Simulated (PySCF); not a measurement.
HF$_{2}$O (SMILES F[OH+]F), charge +1, singlet, geometry from GFN2-xTB; BLYP/6-31G (PySCF).

PySCF was given this input:
```python
from pyscf import gto, scf, dft

mol = gto.M(
    atom='''
F    -0.021022    1.090998   -0.294972
O     0.159189    0.002840    0.494662
F    -0.050006   -1.095741   -0.273088
H    -0.634258    0.019968    1.155242
''',
    basis='6-31g',
    charge=1,
    spin=0,
    verbose=4,
    symmetry=True,
)

mf = dft.RKS(mol)
mf.xc = 'blyp'
mf.irrep_nelec = {"A'": 18, 'A"': 8}
mf.kernel()
mf.analyze()
```

Question: What does PySCF print? Leave out banner, timings and long lists.

Answer: 
```
PySCF version 2.14.0

[INPUT] verbose = 4
[INPUT] num. atoms = 4
[INPUT] num. electrons = 26
[INPUT] charge = 1
[INPUT] spin (= nelec alpha-beta = 2S) = 0
[INPUT] symmetry True subgroup None
[INPUT] Mole.unit = angstrom
[INPUT] Symbol           X                Y                Z      unit          X                Y                Z       unit  Magmom
[...]
nuclear repulsion = 84.8758523948497
point group symmetry = Cs
symmetry origin: [ 1.39979713e-07  6.99898563e-08 -1.39979713e-07]
symmetry axis x: [ 0.99972952 -0.01344077 -0.01898002]
symmetry axis y: [0.01911189 0.00975214 0.99976979]
symmetry axis z: [-0.01325258 -0.99986211  0.01000638]
num. orbitals of irrep A' = 18
num. orbitals of irrep A" = 11
number of shells = 17
number of NR pGTOs = 70
number of NR cGTOs = 29
basis = 6-31g
ecp = {}

******** <class 'pyscf.dft.rks_symm.SymAdaptedRKS'> ********
method = SymAdaptedRKS
initial guess = minao
damping factor = 0
level_shift factor = 0
DIIS = <class 'pyscf.scf.diis.CDIIS'>
diis_start_cycle = 1
diis_space = 8
diis_damp = 0
SCF conv_tol = 1e-09
SCF conv_tol_grad = None
SCF max_cycles = 50
direct_scf = True
direct_scf_tol = 1e-13
XC library pyscf.dft.libxc version 7.1.2
    S. Lehtola, C. Steigemann, M. J. T. Oliveira, and M. A. L. Marques,  SoftwareX 7, 1–5 (2018)
XC functionals = blyp
    A. D. Becke,  Phys. Rev. A 38, 3098 (1988)
    C. Lee, W. Yang, and R. G. Parr,  Phys. Rev. B 37, 785 (1988)
    B. Miehlich, A. Savin, H. Stoll, and H. Preuss,  Chem. Phys. Lett. 157, 200 (1989)
radial grids:
    Treutler-Ahlrichs [JCP 102, 346 (1995); DOI:10.1063/1.469408] (M4) radial grids

becke partition: Becke, JCP 88, 2547 (1988); DOI:10.1063/1.454033
pruning grids: <function nwchem_prune>
grids dens level: 3
symmetrized grids: True
atomic radii adjust function: <function treutler_atomic_radii_adjust>
small_rho_cutoff = 0
Freeze 26 electrons in irreps ["A'", 'A"']
    0 free electrons in irreps
Set gradient conv threshold to 3.16228e-05
Initial guess from minao.
tot grids = 52416
init E= -275.659579491022
HOMO (A') = -0.104133978189805  LUMO (A") = -0.414940324294611  gap/eV = -8.45747

WARN: A' HOMO -0.104133978189805 > system LUMO -0.414940324294611

WARN: A" LUMO -0.414940324294611 < system HOMO -0.104133978189805

cycle= 1 E= -274.160219802086  delta_E=  1.5  |g|= 0.39  |ddm|=  3.6
HOMO (A') = -0.377728591194938  LUMO (A") = -0.797978360663835  gap/eV = -11.43558

WARN: A' HOMO -0.377728591194938 > system LUMO -0.797978360663835

WARN: A" LUMO -0.797978360663835 < system HOMO -0.377728591194938

cycle= 2 E= -274.070679608908  delta_E= 0.0895  |g|= 0.668  |ddm|= 2.16
HOMO (A') = -0.414043245664334  LUMO (A") = -0.76861567876066  gap/eV = -9.64841

WARN: A' HOMO -0.414043245664334 > system LUMO -0.76861567876066

WARN: A" LUMO -0.76861567876066 < system HOMO -0.414043245664334

cycle= 3 E= -274.187442006511  delta_E= -0.117  |g|= 0.0597  |ddm|= 2.12
HOMO (A') = -0.401370832781258  LUMO (A") = -0.756050961626688  gap/eV = -9.65134

WARN: A' HOMO -0.401370832781258 > system LUMO -0.756050961626688

WARN: A" LUMO -0.756050961626688 < system HOMO -0.401370832781258

cycle= 4 E= -274.155583318652  delta_E= 0.0319  |g|= 0.0355  |ddm|= 2.02
HOMO (A') = -0.396770837178548  LUMO (A") = -0.74970144375205  gap/eV = -9.60373

WARN: A' HOMO -0.396770837178548 > system LUMO -0.74970144375205

WARN: A" LUMO -0.74970144375205 < system HOMO -0.396770837178548

cycle= 5 E= -274.18790461387  delta_E= -0.0323  |g|= 0.0339  |ddm|= 2.02
HOMO (A') = -0.40238919322633  LUMO (A") = -0.763871176170707  gap/eV = -9.83643

WARN: A' HOMO -0.40238919322633 > system LUMO -0.763871176170707

WARN: A" LUMO -0.763871176170707 < system HOMO -0.40238919322633

cycle= 6 E= -274.188238822058  delta_E= -0.000334  |g|= 0.0119  |ddm|= 0.186
HOMO (A') = -0.404100456664619  LUMO (A") = -0.76231599044809  gap/eV = -9.74754

WARN: A' HOMO -0.404100456664619 > system LUMO -0.76231599044809

WARN: A" LUMO -0.76231599044809 < system HOMO -0.404100456664619

cycle= 7 E= -274.157439855496  delta_E= 0.0308  |g|= 0.0378  |ddm|= 1.97
HOMO (A') = -0.403691534529676  LUMO (A") = -0.763598790705324  gap/eV = -9.79358

WARN: A' HOMO -0.403691534529676 > system LUMO -0.763598790705324

WARN: A" LUMO -0.763598790705324 < system HOMO -0.403691534529676

cycle= 8 E= -274.155661836201  delta_E= 0.00178  |g|= 0.0363  |ddm|= 0.331
HOMO (A') = -0.404004144031103  LUMO (A") = -0.762829147530452  gap/eV = -9.76413

WARN: A' HOMO -0.404004144031103 > system LUMO -0.762829147530452

WARN: A" LUMO -0.762829147530452 < system HOMO -0.404004144031103

cycle= 9 E= -274.155491945514  delta_E= 0.00017  |g|= 0.0375  |ddm|= 0.0604
HOMO (A') = -0.40053048352661  LUMO (A") = -0.755024112673712  gap/eV = -9.64626

WARN: A' HOMO -0.40053048352661 > system LUMO -0.755024112673712

WARN: A" LUMO -0.755024112673712 < system HOMO -0.40053048352661

cycle= 10 E= -274.188098305637  delta_E= -0.0326  |g|= 0.0192  |ddm|= 2.02
HOMO (A') = -0.402098784061987  LUMO (A") = -0.761576324115481  gap/eV = -9.78188

WARN: A' HOMO -0.402098784061987 > system LUMO -0.761576324115481

WARN: A" LUMO -0.761576324115481 < system HOMO -0.402098784061987

cycle= 11 E= -274.187719292773  delta_E= 0.000379  |g|= 0.0153  |ddm|= 0.149
HOMO (A') = -0.402398433192719  LUMO (A") = -0.762000840205475  gap/eV = -9.78528

WARN: A' HOMO -0.402398433192719 > system LUMO -0.762000840205475

WARN: A" LUMO -0.762000840205475 < system HOMO -0.402398433192719

cycle= 12 E= -274.188243206144  delta_E= -0.000524  |g|= 0.0144  |ddm|= 0.241
HOMO (A') = -0.404274678127982  LUMO (A") = -0.763185657980421  gap/eV = -9.76647

WARN: A' HOMO -0.404274678127982 > system LUMO -0.763185657980421

WARN: A" LUMO -0.763185657980421 < system HOMO -0.404274678127982

cycle= 13 E= -274.155365403095  delta_E= 0.0329  |g|= 0.0388  |ddm|= 2.02
HOMO (A') = -0.404378510722029  LUMO (A") = -0.762893835902506  gap/eV = -9.75570

WARN: A' HOMO -0.404378510722029 > system LUMO -0.762893835902506

[...]
HOMO (A') = -0.40444795735231  LUMO (A") = -0.76252456881602  gap/eV = -9.74376

WARN: A' HOMO -0.40444795735231 > system LUMO -0.76252456881602

WARN: A" LUMO -0.76252456881602 < system HOMO -0.40444795735231

cycle= 34 E= -274.155332867617  delta_E= 0.000248  |g|= 0.0397  |ddm|= 0.148
HOMO (A') = -0.400784103365082  LUMO (A") = -0.756027350388439  gap/eV = -9.66666

WARN: A' HOMO -0.400784103365082 > system LUMO -0.756027350388439

WARN: A" LUMO -0.756027350388439 < system HOMO -0.400784103365082

cycle= 35 E= -274.188175019729  delta_E= -0.0328  |g|= 0.0182  |ddm|= 2.02
HOMO (A') = -0.404994616813114  LUMO (A") = -0.760868648883062  gap/eV = -9.68383

WARN: A' HOMO -0.404994616813114 > system LUMO -0.760868648883062

WARN: A" LUMO -0.760868648883062 < system HOMO -0.404994616813114

cycle= 36 E= -274.15527868627  delta_E= 0.0329  |g|= 0.0423  |ddm|= 2.02
HOMO (A') = -0.395642782515962  LUMO (A") = -0.73525775745663  gap/eV = -9.24139

WARN: A' HOMO -0.395642782515962 > system LUMO -0.73525775745663

WARN: A" LUMO -0.73525775745663 < system HOMO -0.395642782515962

cycle= 37 E= -274.187927674539  delta_E= -0.0326  |g|= 0.0332  |ddm|= 2.02
HOMO (A') = -0.406418272114347  LUMO (A") = -0.756724627940263  gap/eV = -9.53232

WARN: A' HOMO -0.406418272114347 > system LUMO -0.756724627940263

WARN: A" LUMO -0.756724627940263 < system HOMO -0.406418272114347

cycle= 38 E= -274.155148608849  delta_E= 0.0328  |g|= 0.048  |ddm|= 2.02
HOMO (A') = -0.4007740119204  LUMO (A") = -0.756127642791915  gap/eV = -9.66966

WARN: A' HOMO -0.4007740119204 > system LUMO -0.756127642791915

WARN: A" LUMO -0.756127642791915 < system HOMO -0.4007740119204

cycle= 39 E= -274.188202490713  delta_E= -0.0331  |g|= 0.0179  |ddm|= 2.02
HOMO (A') = -0.408432037614409  LUMO (A") = -0.750592186548213  gap/eV = -9.31065

WARN: A' HOMO -0.408432037614409 > system LUMO -0.750592186548213

WARN: A" LUMO -0.750592186548213 < system HOMO -0.408432037614409

cycle= 40 E= -274.154921970943  delta_E= 0.0333  |g|= 0.0565  |ddm|= 2.02
HOMO (A') = -0.406626465326277  LUMO (A") = -0.756165327184354  gap/eV = -9.51144

WARN: A' HOMO -0.406626465326277 > system LUMO -0.756165327184354

WARN: A" LUMO -0.756165327184354 < system HOMO -0.406626465326277

cycle= 41 E= -274.155132428757  delta_E= -0.00021  |g|= 0.0489  |ddm|= 0.0269
HOMO (A') = -0.406721937605429  LUMO (A") = -0.75588648450075  gap/eV = -9.50125

WARN: A' HOMO -0.406721937605429 > system LUMO -0.75588648450075

WARN: A" LUMO -0.75588648450075 < system HOMO -0.406721937605429

cycle= 42 E= -274.155122615142  delta_E= 9.81e-06  |g|= 0.0493  |ddm|= 0.000824
HOMO (A') = -0.406991122938367  LUMO (A") = -0.755070895272421  gap/eV = -9.47173

WARN: A' HOMO -0.406991122938367 > system LUMO -0.755070895272421

WARN: A" LUMO -0.755070895272421 < system HOMO -0.406991122938367

cycle= 43 E= -274.155093378893  delta_E= 2.92e-05  |g|= 0.0504  |ddm|= 0.00241
HOMO (A') = -0.402452658893343  LUMO (A") = -0.763166447606449  gap/eV = -9.81552

WARN: A' HOMO -0.402452658893343 > system LUMO -0.763166447606449

WARN: A" LUMO -0.763166447606449 < system HOMO -0.402452658893343

cycle= 44 E= -274.188210313394  delta_E= -0.0331  |g|= 0.0131  |ddm|= 2.02
HOMO (A') = -0.406393332115092  LUMO (A") = -0.756922072818553  gap/eV = -9.53837

WARN: A' HOMO -0.406393332115092 > system LUMO -0.756922072818553

WARN: A" LUMO -0.756922072818553 < system HOMO -0.406393332115092

cycle= 45 E= -274.155151963508  delta_E= 0.0331  |g|= 0.0479  |ddm|= 2.02
HOMO (A') = -0.396753744155467  LUMO (A") = -0.739844577049793  gap/eV = -9.33598

WARN: A' HOMO -0.396753744155467 > system LUMO -0.739844577049793

WARN: A" LUMO -0.739844577049793 < system HOMO -0.396753744155467

cycle= 46 E= -274.188008699747  delta_E= -0.0329  |g|= 0.0299  |ddm|= 2.02
HOMO (A') = -0.409323946919109  LUMO (A") = -0.747929164547807  gap/eV = -9.21392

WARN: A' HOMO -0.409323946919109 > system LUMO -0.747929164547807

WARN: A" LUMO -0.747929164547807 < system HOMO -0.409323946919109

cycle= 47 E= -274.154814627703  delta_E= 0.0332  |g|= 0.0602  |ddm|= 2.02
HOMO (A') = -0.399274318047925  LUMO (A") = -0.750022823129812  gap/eV = -9.54435

WARN: A' HOMO -0.399274318047925 > system LUMO -0.750022823129812

WARN: A" LUMO -0.750022823129812 < system HOMO -0.399274318047925

cycle= 48 E= -274.188142082624  delta_E= -0.0333  |g|= 0.0224  |ddm|= 2.02
HOMO (A') = -0.408481763134152  LUMO (A") = -0.750497450511135  gap/eV = -9.30672

WARN: A' HOMO -0.408481763134152 > system LUMO -0.750497450511135

WARN: A" LUMO -0.750497450511135 < system HOMO -0.408481763134152

cycle= 49 E= -274.154918297179  delta_E= 0.0332  |g|= 0.0567  |ddm|= 2.02
HOMO (A') = -0.411217806471283  LUMO (A") = -0.741988438396794  gap/eV = -9.00073

WARN: A' HOMO -0.411217806471283 > system LUMO -0.741988438396794

WARN: A" LUMO -0.741988438396794 < system HOMO -0.411217806471283

cycle= 50 E= -274.154546841517  delta_E= 0.000371  |g|= 0.0684  |ddm|= 0.0238
SCF not converged.
SCF energy = -274.154546841517
**** SCF Summaries ****
Total Energy =                        -274.154546841517003
Nuclear Repulsion Energy =              84.875852394849730
One-electron Energy =                 -540.845992201125341
Two-electron Energy =                  181.815592964758622
Two-electron Coulomb Energy =          211.274169968982534
DFT Exchange-Correlation Energy =      -29.458577004223912
HOMO-LUMO gap [eV] =                    -9.000727349404404
Wave-function symmetry = A'
occupancy for each irrep:     A'   A"
                               9    4
**** MO energy ****
[...]
 ** Mulliken pop on meta-lowdin orthogonal AOs  **
 ** Mulliken pop  **
[...]
 ** Mulliken atomic charges  **
charge of    0F =      0.38662
charge of    1O =     -0.13410
charge of    2F =      0.38663
charge of    3H =      0.36085

WARN: System has nonzero charge 1; the dipole moment is origin-dependent.
Location of origin: [0. 0. 0.]

Dipole moment(X, Y, Z, Debye): -1.52209,  0.02870,  0.85177
```

The run did not converge; its last values are not results.
